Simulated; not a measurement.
Results of a calculation; reference values are marked as such.
Task: These are the eigenvalues of the occupied orbitals of an atom or ion with whole-number occupations (eV). Level of theory: scalar-relativistic Kohn-Sham, PBE, spin-polarised, spherical densities, point nucleus (a radial shooting solver on a logarithmic mesh with Libxc functionals).

orbital  eigenvalue
1s down   -150507.1
1s up     -150507.1
2s up     -29346.87
2s down   -29346.87
2p up     -23285.23
2p down   -23285.22
3s up     -7664.135
3s down   -7663.975
3p up     -6022.584
3p down   -6022.412
3d up     -4839.070
3d down   -4838.933
4s up     -2085.297
4s down   -2085.196
4p up     -1552.561
4p down   -1552.479
4d up     -1101.465
4d down   -1101.372
4f up     -651.2160
4f down   -651.0647
5s up     -506.2041
5s down   -505.7470
5p up     -334.6709
5p down   -334.0930
5d up     -178.6956
5d down   -178.0440
6s up      -94.7038
6s down    -94.1758
6p up      -54.7954
6p down    -54.4379
5f up      -36.9805
5f down    -36.3670

Which element is it, and in what charge state? The configuration may be excited. Open shells, if any, are filled with parallel spins first.

Result: Z = 102, nobelium, charge +3: No3+ in [Rn] 5f13. The list shows which subshells hold electrons but not how many an open one holds; the 1s level, -5531 hartree, gives Z - s = 105.2 by -(Z - s)^2/2, which with screening and relativity narrows Z to a few neighbours, and the depths of the outer levels then fix element, charge and occupations together.

The run behind this took 0.44 s (wall time) on one thread (processor not recorded).
